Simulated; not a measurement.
Results of a calculation; reference values are marked as such.
Cm33+, configuration [Kr] 4d10 4f14 5s2 5p1. Code: a radial shooting solver on a logarithmic mesh with Libxc functionals. Model: Dirac Kohn-Sham, PBE, spin-unpolarised, spherical densities, point nucleus; open shells are shared between the two j in proportion to 2j + 1; speed of light set to 411.108 atomic units (3 times the physical value, a model run).

Radial electron density D(r) = 4 pi r^2 rho(r):

```
   r/bohr * D(r) (the largest magnitude, 179, reaches the edge; | marks zero)
 0.001142 |  *
 0.001487 |    *
 0.001921 |      *
 0.002501 |          *
 0.003256 |              *
  0.00424 |                    *
 0.005477 |                          *
 0.007132 |                                 *
 0.009287 |                                     *
    0.012 |                                      *
  0.01562 |                                    *
  0.02034 |                                   *
  0.02628 |                                      *
  0.03421 |                                               *
  0.04455 |                                                      *
  0.05801 |                                                    *
  0.07494 |                                              *
  0.09758 |                                                 *
   0.1271 |                                                     *
   0.1641 |                                           *
   0.2137 |                                  *
   0.2783 |                                      *
   0.3595 |                               *
   0.4681 |             *
   0.6095 |    *
   0.7936 | *
    1.025 *
    1.335 *
    1.738 *
```

D(r) has 4 maxima, at r = 0.0114, 0.0475, 0.121, 0.285 bohr, and minima at 0.0197, 0.0793, 0.214 bohr, inside which lie 1.92, 11.37, 31.39 electrons.

Timing: the run behind this needed 0.14 s of wall time on one thread (processor not recorded).
